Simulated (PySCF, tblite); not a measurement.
Isomers of C3H2FN3, one GFN2-xTB conformer each. Single-point energies are computed at PBE0/pcSseg-1 (PySCF, gas phase, no added dispersion term), electronic only.

**Question.** Rank them by PBE0/pcSseg-1 energy, lowest first (kJ/mol).
A. `Fc1cncnn1`
B. `Fc1cnnnc1`
C. `Fc1ccnnn1`

**Answer.** A (0.0), C (63.5), B (87.5).

GFN2-xTB itself gives, in the same order: 0.0, 49.8, 60.9. Both levels put the same isomer lowest; measured from each level's own lowest isomer, the values differ by up to 26.6 kJ/mol (Fc1cnnnc1: 60.9 against 87.5).

**Question.** Which frontier levels, dipoles and rotational constants go with these structures?

**Answer.** 
```json
{"SMILES": "Fc1cncnn1", "HOMO (eV, PBE0/pcSseg-1)": "-7.44", "LUMO (eV)": "-2.54", "dipole (D)": "2.43", "A, B, C (MHz)": "6304, 2833, 1954"}
{"SMILES": "Fc1ccnnn1", "HOMO (eV, PBE0/pcSseg-1)": "-7.59", "LUMO (eV)": "-2.34", "dipole (D)": "4.67", "A, B, C (MHz)": "6403, 2787, 1942"}
{"SMILES": "Fc1cnnnc1", "HOMO (eV, PBE0/pcSseg-1)": "-7.60", "LUMO (eV)": "-2.14", "dipole (D)": "3.65", "A, B, C (MHz)": "6428, 2696, 1899"}
```

**Question.** What happens when harmonic zero-point energies from GFN2-xTB frequencies are added?

**Answer.** 
```
   SMILES  ZPE (kJ/mol)  electronic (kJ/mol)  with ZPE (kJ/mol)
Fc1cncnn1         140.5                  0.0                0.0
Fc1ccnnn1         139.7                 63.5               62.8
Fc1cnnnc1         139.3                 87.5               86.3
```

The zero-point energies span 1.2 kJ/mol. The order is unchanged.

Wall time of the runs with 9 atoms in the input: PBE0/pcSseg-1 NMR shielding in PySCF (3 runs), 8.5 to 11 s each. They ran on one thread of Arm Neoverse V1 or Arm Neoverse V2. The hosts were shared with other jobs.
